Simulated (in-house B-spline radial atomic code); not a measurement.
Inner levels of darmstadtium as electrons are removed. A shift is the extra binding of the orbital against the neutral atom ([Rn] 5f14 6d9 7s1). Computed with a B-spline radial code for spherical atoms: non-relativistic Hartree-Fock, average of the configuration, point nuclei.

For ions that NIST doesn't list, the configuration is carried over from the isoelectronic series.

This level leaves out relativity, spin-orbit splitting included, which matters for heavy ions.

| ion | configuration | shift of 1s (eV) | radius of 1s (bohr) | Σ<r²> (bohr²) | change of density at nucleus (bohr⁻³) |
| --- | --- | --- | --- | --- | --- |
| Ds102+ | [He] 2s2 2p4 | 12456.5 | 0.013709 | 0.018409 | -26221.3 |
| Ds103+ | [He] 2s2 2p3 | 13129.7 | 0.013703 | 0.015652 | -25230.5 |
| Ds104+ | [He] 2s2 2p2 | 13807.1 | 0.013698 | 0.012939 | -24231.6 |
| Ds105+ | [He] 2s2 2p1 | 14488.5 | 0.013692 | 0.010268 | -23224.9 |
| Ds106+ | [He] 2s2 | 15174 | 0.013686 | 0.0076377 | -22210.2 |
| Ds107+ | [He] 2s1 | 15760.2 | 0.013686 | 0.0040502 | -72841.5 |
| Ds108+ | 1s2 | 16348.9 | 0.013683 | 0.00049948 | -124050 |
| Ds109+ | 1s1 | 18215.2 | 0.013636 | 0.00024793 | -542590 |

Cost: 9 timed runs behind this took 0.02 to 0.13 s of wall time each (median 0.03 s), on one thread (processor not recorded).
